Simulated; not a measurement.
`CC[SiH2][AlH2]` + H₂Se → `CC[SiH2][SeH]` + `[AlH3]`  (cleavage of the Si–Al bond)

Isolated molecules relaxed with PBE0-D4/def2-TZVP; ΔE leaves out vibrations. CCSD(T)/CBS adds triple-zeta CCSD(T) − MP2 to the extrapolated MP2 energy (def2 sets, frozen cores). This one scheme is used for every species. Functionals use def2-TZVPP. B3LYP here is the variant with VWN-RPA as its local correlation; programs differ in this. For Se outer-core shells are correlated without core-valence functions, which leaves a few kJ/mol of doubt a bond. Scalar relativity is left out up to krypton. One conformer a species, not always the lowest.

Question: Is it downhill or uphill in electronic energy at CCSD(T)/CBS, and by how much? (Estimate.)

Answer: the program gave: Downhill: ΔE = -67.4 kJ/mol.

Question: What do these levels give: PBE0-D4, ωB97X-V, ωB97M-V, r2SCAN, B3LYP, HF/def2-TZVPP, MP2/def2-TZVPP, SCS-MP2/def2-TZVPP, CCSD/def2-TZVPP, SCS-MP2/def2-QZVPP, HF/CBS(def2), CCSD/CBS(def2)? (Best estimate.)

Answer: the program gave: PBE0-D4 -58.3, ωB97X-V -64.4, ωB97M-V -70.4, r2SCAN -62.2, B3LYP -60.9, HF/def2-TZVPP -72.8, MP2/def2-TZVPP -75.6, SCS-MP2/def2-TZVPP -72.9, CCSD/def2-TZVPP -63.1, SCS-MP2/def2-QZVPP -75.4, HF/CBS(def2) -73.1, CCSD/CBS(def2) -67.9 kJ/mol.

Largest T1 diagnostic among the species: 0.011.

From PBE to PBE0 (25 % exact exchange), in def2-TZVPP and without D4, ΔE moves by −5.1 kJ/mol. The D4 term adds −3.6 kJ/mol with B3LYP and −1.8 kJ/mol with PBE0; it sums over pairs of atoms, weighted by their polarisabilities, and B3LYP, whose exchange is more repulsive, gets the larger term.

Wall times of runs on species here (3 to 13 atoms): B97M-V/def2-TZVPP single point (2 runs), 1 to 2.3 s each on 2 threads; PBE0-D4/def2-TZVP vibrational analysis (2 runs), 4.5 to 6 s each on 2 threads; wB97M-V/def2-TZVPP single point (4 runs), 1.4 to 13 s each on 2 to 4 threads; CCSD(T)/def2-TZVPP single point (4 runs), 0.85 s to 3.2 min each on 2 to 4 threads. They ran on various AMD EPYC and Arm Neoverse processors (where recorded). Some hosts were shared with other jobs. The program was a development build.
